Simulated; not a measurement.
Reactions of `C[BH][Ga]([NH2])[OH]`.

Program: an electronic-structure code. Geometries: PBE0-D4/def2-TZVP. ΔE: electronic, gas phase. CCSD(T)/CBS is the MP2 limit (def2-TZVPP, def2-QZVPP) plus CCSD(T) − MP2 in def2-TZVPP, frozen cores. This one scheme is used for every species, atoms too. Functionals use def2-TZVPP. B3LYP here is the variant with VWN-RPA as its local correlation; programs differ in this. Open shells (•) are unrestricted, without spin–orbit coupling. Spin–orbit coupling would lower the free atoms: a little for B, C, O; clearly for Ga. Elements past krypton have def2 core potentials. Bonds to Ga, In are less sure, by a few kJ/mol each and by 10 to 20 or more in all where they break to atoms, as the def2 sets lack core-valence functions. Scalar relativity is left out up to krypton. Each species was taken in one conformer, which may not be the lowest.

```
                                                                       reaction  CCSD/CBS(def2) (kcal/mol)  PBE0-D4 (kcal/mol)  B3LYP-D4 (kcal/mol)
             `C[BH][Ga]([NH2])[OH]` + `NC=O` → `CBC=O` + `[NH2][Ga]([NH2])[OH]`                       -1.0                 4.5                  2.9
       `C[BH][Ga]([NH2])[OH]` + dimethylamine → `C[N](C)[Ga]([NH2])[OH]` + `BC`                       -9.1                -7.1                 -8.6
`C[BH][Ga]([NH2])[OH]` + `[NH2][InH2]` → `C[BH][InH2]` + `[NH2][Ga]([NH2])[OH]`                       -1.6                -1.7                 -0.5
                        `C[BH][Ga]([NH2])[OH]` → B• + C• + Ga• + 7 H• + N• + O•                      988.6               998.5                999.5
                      `C[BH][Ga]([NH2])[OH]` + `BF` → `[NH2][GaH][OH]` + `CBBF`                        3.2                 1.7                  2.4
                   `C[BH][Ga]([NH2])[OH]` + NH₃ → `[NH2][Ga]([NH2])[OH]` + `BC`                       -9.8                -7.4                 -8.4
             `C[BH][Ga]([NH2])[OH]` + `CSCF` → `[CH3][Ga]([NH2])[OH]` + `CBSCF`                      -35.7               -35.8                -35.2
                   `C[BH][Ga]([NH2])[OH]` + CH₄ → `[CH3][Ga]([NH2])[OH]` + `BC`                       -0.4                 1.1                  1.0
                        `C[BH][Ga]([NH2])[OH]` + H₂S → `CBS` + `[NH2][GaH][OH]`                      -25.6               -27.4                -26.7
                    `C[BH][Ga]([NH2])[OH]` + H₂O → `[NH2][Ga]([OH])[OH]` + `BC`                      -14.5               -13.0                -14.7
```

(1) Give the CCSD(T)/CBS values in the same order. (An estimate is asked.)

Largest T1 diagnostic: 0.016, for `[NH2][InH2]`.

Results:

(1) Computed: -0.6, -9.3, -1.0, 1002.8, 3.6, -9.3, -36.3, -0.1, -26.1, -14.1 kcal/mol.

Wall times of runs on species here (3 to 15 atoms): PBE0-D4/def2-TZVPP single point (21 runs), 0.2 to 7 s each on 2 to 4 threads, plus one NVIDIA H100 GPU for one of the runs; CCSD(T)/def2-QZVPP single point (6 runs), 1.4 to 10 s each on 2 threads, plus one NVIDIA H100 GPU for one of the runs; PBE0-D4/def2-TZVP relaxation (21 runs), 0.6 s to 2.2 min each on 2 to 4 threads, plus one NVIDIA H100 GPU for 2 of the runs; PBE0-D4/def2-TZVP vibrational analysis (19 runs), 0.8 s to 5.1 min each on 2 to 4 threads, plus one NVIDIA H100 GPU for one of the runs. They ran on various AMD EPYC, Arm Neoverse and Intel Xeon processors (where recorded). Some hosts and some GPUs were shared, and the program was a development build.
